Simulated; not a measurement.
Ideal-gas functions of CH3BrFIn (`[CH3][In]([F])[Br]`) at 400 K and 1 bar, from a frequency run at PBE0-D4/def2-TZVP.

Molar mass 228.76 g/mol, point group Cs (symmetry number 1), electronic degeneracy 1, moments of inertia 108.781, 406.242, 511.843 u Å². Harmonic wavenumbers (cm⁻¹, unscaled): 23, 83, 114, 121, 254, 522, 588, 736, 758, 1197, 1446, 1447, 3077, 3177, 3189.

Use S(trans) = R[1.5 ln M + 2.5 ln T − 1.1517]; rotational temperatures θ = 24.2544 K / I; S(rot) = R[ln(√π/σ · √(T³/θAθBθC)) + 1.5]; for each mode x = 1.438777 ν̃/T, S = R[x/(eˣ − 1) − ln(1 − e⁻ˣ)] and H = RT x/(eˣ − 1); 1 cm⁻¹ = 0.0119627 kJ/mol; R = 8.31446 J/(mol·K).

Q: By hand: the entropy, in J/(mol·K).

A: Translation 182.7. Rotation: θ = 0.223, 0.0597, 0.0474 K, giving 122.6. Vibration, mode by mode: 29.04, 18.40, 15.78, 15.30, 9.35, 4.20, 3.48, 2.29, 2.15, 0.60, 0.29, 0.28, 0.00, 0.00, 0.00, in all 101.2. Electronic 0.0. Sum 406.5 J/(mol·K).

Q: By hand: H − E and G − E in kJ/mol, counted from the electronic energy.

A: Zero-point energy ½ × 16732 × 0.0119627 = 100.1; thermal vibration 17.2; translation, rotation and pV give 4 RT = 13.3. H − E = 130.6 kJ/mol, and G − E = 130.6 − 400 × 406.5/1000 = -32.0 kJ/mol.

Vibration gives 25 % of the entropy, 78.5 J/(mol·K) of it from the modes under 150 cm⁻¹: soft modes count most, and the harmonic formula is weakest for them.

Wall-clock times of runs on this molecule (7 atoms): PBE0-D4/def2-TZVP relaxation, 10 s; PBE0-D4/def2-TZVP vibrational analysis, 42 s. They ran on 4 threads of AMD EPYC 9R45. The hosts were shared, so the times are rough. The program was a development build.
